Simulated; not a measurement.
All-electron atom: Rg in [Rn] 5f14 6d10 7s1 (a chosen configuration; the ground configuration is not known). All-electron calculation, scalar-relativistic Kohn-Sham, OLYP, spin-polarised, spherical densities, point nucleus; open shells are filled with parallel spins first (spin-orbit coupling, left out, can overturn this in heavy ions). Program: a radial shooting solver on a logarithmic mesh with Libxc functionals.

Local quantities along the radius. ELF = 1/(1 + alpha^2) is the electron localisation function; alpha = (tau - tau_W)/tau_unif compares the Pauli kinetic energy density with that of the uniform gas (summed over spins); r v_xc is r times the local exchange-correlation potential of spin up (hartree bohr); s = |grad rho|/(2 (3 pi^2)^(1/3) rho^(4/3)) is the reduced gradient; -r V(r) is the screened charge that the Kohn-Sham potential of spin up presents (atomic units). tau is taken from the large components.

| r (bohr) | ELF | alpha | r v_xc | s | -r V(r) |
|---|---|---|---|---|---|
| 0.000616 | 1.000 | 0.01166 | -0.1690 | 1.240 | 110.5 |
| 0.0008416 | 1.000 | 0.01484 | -0.1842 | 1.062 | 110.3 |
| 0.00115 | 1.000 | 0.01957 | -0.2124 | 0.9298 | 110.0 |
| 0.001571 | 0.999 | 0.02702 | -0.2514 | 0.8360 | 109.6 |
| 0.002146 | 0.998 | 0.03967 | -0.2984 | 0.7761 | 109.1 |
| 0.002932 | 0.996 | 0.06310 | -0.3505 | 0.7476 | 108.4 |
| 0.004037 | 0.987 | 0.1129 | -0.4044 | 0.7490 | 107.4 |
| 0.005515 | 0.952 | 0.2245 | -0.4501 | 0.7755 | 106.2 |
| 0.007535 | 0.804 | 0.4935 | -0.4778 | 0.8013 | 104.6 |
| 0.01029 | 0.482 | 1.037 | -0.4827 | 0.7410 | 102.6 |
| 0.01406 | 0.332 | 1.420 | -0.5300 | 0.5026 | 100.0 |
| 0.01921 | 0.502 | 0.9959 | -0.6690 | 0.2990 | 96.82 |
| 0.02625 | 0.730 | 0.6080 | -0.8129 | 0.3195 | 92.80 |
| 0.03586 | 0.708 | 0.6423 | -0.9109 | 0.4412 | 87.87 |
| 0.04899 | 0.412 | 1.196 | -0.9151 | 0.4469 | 81.91 |
| 0.06692 | 0.431 | 1.148 | -1.050 | 0.2118 | 74.97 |
| 0.09143 | 0.690 | 0.6701 | -1.248 | 0.2703 | 67.05 |
| 0.1249 | 0.493 | 1.015 | -1.268 | 0.4197 | 58.30 |
| 0.172 | 0.413 | 1.191 | -1.355 | 0.1798 | 48.80 |
| 0.235 | 0.703 | 0.6502 | -1.568 | 0.2918 | 39.50 |
| 0.321 | 0.415 | 1.188 | -1.404 | 0.5193 | 30.73 |
| 0.4386 | 0.452 | 1.102 | -1.434 | 0.2039 | 22.79 |
| 0.5992 | 0.634 | 0.7600 | -1.573 | 0.3549 | 15.74 |
| 0.8186 | 0.448 | 1.111 | -1.428 | 0.4823 | 10.12 |
| 1.118 | 0.512 | 0.9761 | -1.337 | 0.4773 | 6.141 |
| 1.528 | 0.541 | 0.9211 | -1.243 | 0.6033 | 3.494 |
| 2.087 | 0.440 | 1.127 | -1.102 | 0.8205 | 1.948 |
| 2.851 | 0.297 | 1.538 | -0.8550 | 1.291 | 1.090 |
| 3.895 | 0.106 | 2.912 | -0.5103 | 2.347 | 0.5546 |
| 5.322 | 0.014 | 8.327 | -0.5448 | 5.009 | 0.5497 |
| 7.27 | 0.001 | 42.69 | -0.3565 | 14.79 | 0.3567 |

On this mesh the ELF has minima near r = 0.014, 0.057, 0.15, 0.37, 0.95 bohr, which separate the shells, and maxima near 0.031 (0.76), 0.091 (0.69), 0.23 (0.70), 0.60 (0.63), 1.3 (0.55).

The run behind this took 0.57 s on one thread (processor not recorded).
